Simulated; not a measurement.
The numbers below are computed, except where a source is named.
All-electron atom: Ru II in [Kr] 4d6.75 5s0.25 (fractional occupations, a model configuration).

Level of theory: non-relativistic Kohn-Sham, TASK exchange with Perdew-Wang LDA correlation, spin-polarised, spherical densities, point nucleus; open shells are filled with parallel spins first (spin-orbit coupling, left out, can overturn this in heavy ions); meta-GGA in the generalised Kohn-Sham scheme; relativity is left out, which matters for an element this heavy (a radial shooting solver on a logarithmic mesh with Libxc functionals).

Energy parts (hartree):
part                        energy
total                  -4442.29346
kinetic                 4439.38480
electron-nucleus      -10565.63154
Hartree                 1813.98474
exchange-correlation    -130.03146

Orbitals (lengths in bohr, moments of r in powers of bohr; <r^-3> diverges for s and p1/2; r(max) is where P^2 peaks):
orbital  occ.  eigenvalue (hartree)   r(max)  <r^-3>      <r>   <1/r>
1s up       1             -785.8477  0.02292       -  0.03467   43.45
1s down     1             -785.8480  0.02292       -  0.03467   43.45
2s up       1             -111.7999   0.1278       -   0.1511   9.839
2s down     1             -111.7740   0.1278       -   0.1511   9.840
2p up       3             -103.4007   0.1004    2678   0.1293   9.828
2p down     3             -103.3818   0.1004    2679   0.1293   9.829
3s up       1             -20.06046   0.3731       -   0.4149   3.457
3s down     1             -20.04997   0.3732       -   0.4149   3.457
3p up       3             -16.75124   0.3599   457.6   0.4083   3.367
3p down     3             -16.73809   0.3600   457.3   0.4082   3.367
3d up       5             -10.64951   0.3014   68.88   0.3835   3.195
3d down     5             -10.62659   0.3016   68.85   0.3834   3.195
4s up       1              -3.07334   0.9455       -    1.059   1.286
4s down     1              -2.97347   0.9434       -    1.056   1.291
4p up       3              -2.07938   0.9992   68.16    1.152   1.170
4p down     3              -1.97108   0.9961   69.19    1.145   1.177
4d up       5              -0.53869    1.200   5.798    1.563  0.8569
4d down  1.75              -0.40933    1.190   5.912    1.577  0.8595
5s up    0.25              -0.36026    2.534       -    2.967  0.4419

The highest occupied level is 5s up at -9.803 eV. The electron density at the nucleus is 5.948e+04 e/bohr^3. Spin moment in Bohr magnetons: 3.5. Virial ratio -V/T = 2.00066. The spin density at the nucleus is 1.560 e/bohr^3 (1s 0.026, 2s -0.622, 3s 0.313, 4s -0.910, 5s 2.752).

Empty levels of this run are not shown, since the potential may be unsettled where no density lies.

Cost: the calculation behind this took 0.24 s (wall time) on one thread (processor not recorded).
